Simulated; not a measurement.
Os LXXVI, configuration 2s1 (not the ground configuration).

Calculated with a radial shooting solver on a logarithmic mesh with Libxc functionals: scalar-relativistic Kohn-Sham, PW91, spin-polarised, spherical densities, finite nucleus; open shells are filled with parallel spins first (spin-orbit coupling, left out, can overturn this in heavy ions); Fermi nuclear charge, rms radius 5.4126 fm.

Energy parts (hartree):
part                      energy
total                  -805.8630
kinetic                 926.4976
electron-nucleus      -1731.7471
Hartree                   6.4443
exchange-correlation     -7.0577

Orbitals (lengths in bohr, moments of r in powers of bohr; r(max) is where P^2 peaks):
orbital  occ.  eigenvalue (hartree)      <r>     <r^2>   r(max)       <r^4>
2s up       1             -801.3866  0.07021  0.005812  0.06050  0.00005698

The highest occupied level is 2s up at -21807 eV. The electron density at the nucleus is 1.202e+05 e/bohr^3 (large components only). The density falls to 0.001 e/bohr^3 at r = 0.26 bohr.

The calculation behind this took 0.1 s (wall time) on one thread (processor not recorded).
